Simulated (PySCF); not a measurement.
Molecule: SMILES [Br][Al-]1([Br])[Br+][Al-]([Br])([Br])[Br+]1, Al2Br6.

Atoms are numbered as in `[Br:1][Al-:2]1([Br:3])[Br+:4][Al-:5]([Br:6])([Br:7])[Br+:8]1`.

Geometry PBE0-D3(BJ)/def2-SVP throughout; GIAO in PySCF, gas phase, one conformer, non-relativistic; equivalent atoms averaged; functional PBE0.

**Question.** How do the absolute shieldings σ depend on the basis set? (ppm; last column core-seconds on shared hosts with different chips, so compare them loosely)

**Answer.** 
```tsv
basis set	functions	Br1/Br3/Br6/Br7	Br4/Br8	Al2/Al5	core-s
STO-3G	126	3058.7	3064.0	431.3	28
pcSseg-0	176	2478.4	2344.5	375.0	52
6-31G	188	2579.0	2348.5	456.4	62
cc-pVDZ	198	2575.1	2339.4	493.0	71
6-31G*	228	2608.3	2374.6	486.4	82
def2-SVP	228	2563.0	2329.6	472.1	73
aug-cc-pVDZ	270	2594.8	2348.9	491.7	120
pcSseg-1	294	2525.0	2280.4	437.4	89
cc-pVTZ	326	2547.2	2302.1	446.1	180
```

**Question.** Which nucleus moves most, in ppm?

**Answer.** Br4/Br8 (bromine bonded to 2 Al, in a 4-membered ring): from 2280.4 ppm with pcSseg-1 to 3064.0 ppm with STO-3G. The smallest spread is 118.0 ppm, at Al2/Al5.

**Question.** Taking the largest basis, cc-pVTZ (326 functions), as the yardstick, rank the others by their worst heavy-atom deviation.

**Answer.** pcSseg-1 22.2 ppm (294 functions), def2-SVP 27.5 ppm (228 functions), 6-31G 46.4 ppm (188 functions), cc-pVDZ 46.9 ppm (198 functions), aug-cc-pVDZ 47.6 ppm (270 functions), pcSseg-0 71.1 ppm (176 functions), 6-31G* 72.5 ppm (228 functions), STO-3G 761.9 ppm (126 functions).

Relativistic effects, spin–orbit coupling among them, are left out; they matter for Br and for the light atoms bonded to it.

A small basis that lands close on one nucleus may do so by chance; judge by the trend and by all nuclei.

Hardware for the timed runs behind this: one thread of Intel Xeon 6975P-C (where recorded). Some machines were shared with other jobs.
